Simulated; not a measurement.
Question: The berkelium ion Bk4+, [Rn] 5f7. Method: non-relativistic Kohn-Sham, exchange-only LDA, spin-polarised, spherical densities, point nucleus; computed with a radial shooting solver on a logarithmic mesh with Libxc functionals. Every spin shell is full or empty, so the densities are truly spherical. Functionals are evaluated on that one density, not self-consistently. Rank these exchange functionals by their error against the exact value of the orbitals, and give that value: LDA, PBEsol, RPBE, OPTX, WC, B86b, EV93, APBE, TPSS, revTPSS, SCAN, r2SCAN.

Answer: Exact: -469.070 hartree. From best to worst, with 100 (|E| - |E exact|)/|E exact| (equal figures are ties): SCAN 0.00, B86b -0.03, APBE +0.20, r2SCAN -0.23, RPBE -0.24, TPSS -0.48, EV93 -0.57, WC -0.58, revTPSS -0.90, PBEsol -1.67, OPTX +2.11, LDA -3.50.

Cost: the calculation behind this took 0.57 s of wall time on one thread (processor not recorded).
